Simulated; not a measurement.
`FC(F)I`. Charge 0, multiplicity 1. I takes the def2 core potential. Geometry: relaxed with PBE0-D4/def2-TZVP.

```xyz
5

F     0.248    0.650   -1.199
C     0.096    0.157    0.031
F    -0.793    0.909    0.682
I    -0.600   -1.877   -0.074
H     1.050    0.160    0.559
```

Question: What is the dipole moment at B3LYP/def2-TZVPP? (Estimate.)

Answer: the program gave: 1.28 D, with components (1.08, -0.26, 0.64) D in this frame, pointing from negative to positive charge.

Question: And with PBE, r2SCAN, ωB97M-V? (Estimate.)

Answer: the program gave: PBE 1.19 D, r2SCAN 1.26 D, ωB97M-V 1.28 D.

Question: Give the Mulliken charges with B3LYP, ωB97M-V, PBE in def2-TZVPP. (Best estimate.)

Answer: Computed: 
```
atom  B3LYP  ωB97M-V    PBE
  F1  -0.16    -0.15  -0.12
  C2   0.23     0.18   0.17
  F3  -0.16    -0.15  -0.12
  I4  -0.03    -0.02  -0.06
  H5   0.14     0.15   0.12
```

B3LYP here is the variant with VWN-RPA as its local correlation; programs differ in this.

Wall-clock times of runs on this molecule (5 atoms): PBE0-D4/def2-TZVPP single point, 1.7 s; B97M-V/def2-TZVPP single point, 4.2 s; PBE0-D4/def2-TZVP relaxation, 15 s; PBE0-D4/def2-TZVP vibrational analysis, 48 s. They ran on 2 threads (processor not recorded). The program was a development build.
